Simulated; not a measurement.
Program: an electronic-structure code. Geometries: PBE0-D4/def2-TZVP. ΔE: electronic, gas phase. CCSD(T)/CBS is the MP2 limit (def2-TZVPP, def2-QZVPP) plus CCSD(T) − MP2 in def2-TZVPP, frozen cores. Functionals use def2-TZVPP. For Ge, Se outer-core shells are correlated without core-valence functions, which leaves a few kJ/mol of doubt a bond. Scalar relativity is left out up to krypton. One conformer a species, not always the lowest. Close contacts that the SMILES don't draw, and that count in the energies: Ge···O 2.15 Å in `CC(=O)[O][Ge]([F])([F])[F]`.

Reaction (redistribution): `CC(=O)[O][Ge]([F])([F])[F]` + `FB[SeH]` → `[F][Ge]([F])([F])[SeH]` + `CC(=O)OBF`

CCSD(T)/CBS gives -69.8 kJ/mol.

(1) Another level gave -68.0 kJ/mol. Which?
A. RPA@PBE/def2-TZVPP
B. CAM-B3LYP/def2-TZVPP
C. PBE-D4/def2-TZVPP
D. ωB97M-V/def2-TZVPP

Largest T1 diagnostic among the species: 0.015.

Answers

(1) C. PBE-D4 -68.0, ωB97M-V -72.5, CAM-B3LYP -83.0, RPA@PBE/def2-TZVPP -57.0 kJ/mol.

From r2SCAN to r2SCAN0 (25 % exact exchange), in def2-TZVPP and without D4, ΔE moves by −5.3 kJ/mol. At CCSD(T), def2-SVP lies −10.3 kJ/mol from the extrapolated value and def2-TZVPP +7.3 kJ/mol. Leaving LDA and LC-ωPBE aside and taking each functional with its dispersion term where it has one, the values, not all of them listed here, spread over 23.4 kJ/mol, from BHLYP-D4 to r2SCAN-D4. LDA lies +9.6 kJ/mol from PBE without D4.

CCSD(T)/CBS has its own doubt, a few kJ/mol and more with outer-core shells, so smaller differences from it don't rank the levels.

Wall-clock times of runs on species here (5 to 11 atoms): PBE-D4/def2-TZVPP single point (4 runs), 1.4 to 9 s each on 2 to 4 threads, plus one NVIDIA H100 GPU for one of the runs; PBE0-D4/def2-TZVP vibrational analysis (4 runs), 41 s to 2.4 min each on 2 to 4 threads, plus one NVIDIA H100 GPU for one of the runs. They ran on AMD EPYC 7R13 or Arm Neoverse V2 (where recorded). Some hosts and some GPUs were shared, so the times are rough. The program was a development build.
